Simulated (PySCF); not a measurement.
Below is a simulated gas-phase C 1s photoelectron spectrum of `C=C[C@H]([SeH])CC`.

Every computed line was given a Gaussian of 0.4 eV full width at half maximum and an area set by the number of equivalent atoms; the highest printed point is 100. The calculation used delta-SCF UKS SCAN, pcX-2 on the ionised atom, pcseg-1 elsewhere, spin-free X2C (PySCF).

```
binding energy (eV)  intensity
              289.6          0
              289.7          1
              289.8          3
              289.9          8
              290.0         19
              290.1         31
              290.2         39
              290.3         44
              290.4         56
              290.5         80
              290.6        100
              290.7         96
              290.8         73
              290.9         51
              291.0         42
              291.1         38
              291.2         29
              291.3         16
              291.4          6
              291.5          2
              291.6          0
```

Question: How many maxima does the curve show, and how many computed lines lie under it?

Answer: The curve has 1 maximum (at 290.6 eV). Under it lie 5 lines from 5 inequivalent carbon sites. At this width some lines have no maximum of their own.

Question: Decompose the envelope and assign each component. Numbering: `[CH2:1]=[CH:2][C@H:3]([SeH:4])[CH2:5][CH3:6]`.

Answer: 
```json
{"position (eV)": "290.19", "relative area": "1", "line": "C 1s", "atoms": "C1", "environment": "terminal =CH2 carbon"}
{"position (eV)": "290.60", "relative area": "1", "line": "C 1s", "atoms": "C6", "environment": "methyl carbon"}
{"position (eV)": "290.61", "relative area": "1", "line": "C 1s", "atoms": "C2", "environment": "alkene CH carbon"}
{"position (eV)": "290.70", "relative area": "1", "line": "C 1s", "atoms": "C5", "environment": "chain CH2 carbon"}
{"position (eV)": "291.09", "relative area": "1", "line": "C 1s", "atoms": "C3", "environment": "sp3 carbon bound to selenium"}
```

Question: What are the centre and the root-mean-square width of the whole band?

Answer: The area-weighted mean of the lines is 290.64 eV. Their own spread about it is 0.29 eV (rms) and each Gaussian has σ = 0.4/2.355 = 0.17 eV; the variances add, which gives 0.33 eV.

Lowest listed C 1s: C1, bonded to C (double bond) and 2 H. Highest, 0.90 eV above it: C3, bonded to 2 C, Se and H. The widest gap between neighbouring values is 0.41 eV, between 290.19 and 290.60 eV. The values 290.60 and 290.61 eV lie too close for their order to be trusted.

No satellites, vibrations or lifetime broadening are included. The structure is a single PBE0-D3(BJ)/def2-SVP conformer in the gas phase; no vibrational or solvent corrections.

The values belong to the conformer `[CH2:1]=[CH:2][C@H:3]([SeH:4])[CH2:5][CH3:6]`: C1–C2–C3–Se4 -108°, C2–C3–C5–C6 -64°, H–Se4–C3–C2 -164°.

Timing: the PySCF run behind this (16 atoms in its input) took 70 s of wall time on one thread (processor not recorded).
